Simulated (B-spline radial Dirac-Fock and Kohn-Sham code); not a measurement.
## Electron momentum distribution of Cm: Compton profiles

System: neutral curium, configuration [Rn] 5f8 6d1 7s1 (not the ground configuration).

Calculated with a radial finite-basis atomic code, using the impulse approximation on relativistic Hartree-Fock (Dirac-Fock) wave functions, averaged over the configuration. pz is in atomic units of momentum; subshell profiles are per electron, for a selection of subshells; open shells are spread over both j values by their weights.

```
  pz   J total   J 3p3/2   J 4p3/2   J 4f5/2   J 7s1/2
   0     12.82    0.0359    0.0748    0.0435      1.95
 0.1     12.52    0.0359    0.0748    0.0435      1.67
0.14     12.27    0.0359    0.0748    0.0435      1.44
0.21     11.77    0.0359    0.0748    0.0435      1.00
 0.3     11.14    0.0359    0.0748    0.0435     0.521
0.44     10.39    0.0359    0.0748    0.0435     0.148
0.63     9.617    0.0359    0.0748    0.0435    0.0599
0.92     8.473    0.0359    0.0747    0.0435    0.0509
 1.3     7.157    0.0359    0.0745    0.0435    0.0189
 1.9     5.877    0.0359    0.0734    0.0435   0.00354
 2.8     4.567    0.0358    0.0693    0.0435   0.00273
   4     3.143    0.0353    0.0580    0.0431  0.000712
 5.8     2.160    0.0335    0.0344    0.0405  0.000337
 8.4     1.483    0.0282    0.0110    0.0314  0.000109
  12    0.8546    0.0179   0.00561    0.0165  4.15e-05
  18    0.4086   0.00533   0.00338   0.00405  1.18e-05
  26    0.1881   0.00163  0.000571  0.000572  3.91e-06
  37   0.08021   0.00144  0.000375  4.89e-05  1.85e-06
  54   0.02905  0.000610  0.000179  2.11e-06    < 1e-6
  77   0.01094  0.000134  3.98e-05    < 1e-6    < 1e-6
 110  0.004020  1.94e-05  5.67e-06    < 1e-6    < 1e-6
```

J(0) = 12.82. The 7s1/2 subshell gives the largest part, 15 %.

Mean momentum ⟨p⟩ by subshell (a.u.): 1s1/2 121, 2s1/2 43.0, 2p1/2 55.5, 2p3/2 43.5, 3s1/2 21.1, 3p1/2 25.1, 3p3/2 21.5, 3d3/2 25.8, 3d5/2 24.8, 4s1/2 11.3, 4p1/2 12.8, 4p3/2 11.3, 4d3/2 12.7, 4d5/2 12.3, 4f5/2 13.5, 4f7/2 13.3, 5s1/2 5.75, 5p1/2 6.20, 5p3/2 5.49, 5d3/2 5.60, 5d5/2 5.39, 5f5/2 4.16, 5f7/2 4.02, 6s1/2 2.38, 6p1/2 2.41, 6p3/2 1.98, 6d3/2 0.979, 6d5/2 0.920, 7s1/2 0.538.
